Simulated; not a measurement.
`C[Si](N)(N)N` + `C[SiH2][GeH3]` → `C[SiH](N)N` + `NC[SiH2][GeH3]`  (redistribution)

Calculated with an electronic-structure code (gas phase, PBE0-D4/def2-TZVP geometries, no zero-point term in ΔE). CCSD(T)/CBS adds triple-zeta CCSD(T) − MP2 to the extrapolated MP2 energy (def2 sets, frozen cores). For Ge outer-core shells are correlated without core-valence functions, which leaves a few kJ/mol of doubt a bond. Scalar relativity is left out up to krypton. One conformer a species, not always the lowest.

| species | MP2/CBS(def2) energy (Eh) |
| --- | --- |
| `C[Si](N)(N)N` | -496.70532 |
| `C[SiH2][GeH3]` | -2407.98760 |
| `C[SiH](N)N` | -441.36331 |
| `NC[SiH2][GeH3]` | -2463.26422 |

(1) Work out ΔE.

Largest T1 diagnostic among the species: 0.011.

Answers

(1) ΔE = (-441.36331) + (-2463.26422) − (-496.70532) − (-2407.98760) = 0.06539 Eh = +41.0 kcal/mol. CCSD(T)/CBS gives +39.7 kcal/mol.

From PBE to PBE0 (25 % exact exchange), in def2-TZVPP and without D4, ΔE moves by +1.2 kcal/mol.

Wall-clock times of runs on species here (11 to 14 atoms): PBE0-D4/def2-TZVPP single point (4 runs), 1.9 to 4.2 s each; CCSD(T)/def2-TZVPP single point (4 runs), 69 s to 4.7 min each. They ran on 4 threads of various Arm Neoverse and Intel Xeon processors. The hosts were shared with other jobs. The program was a development build.
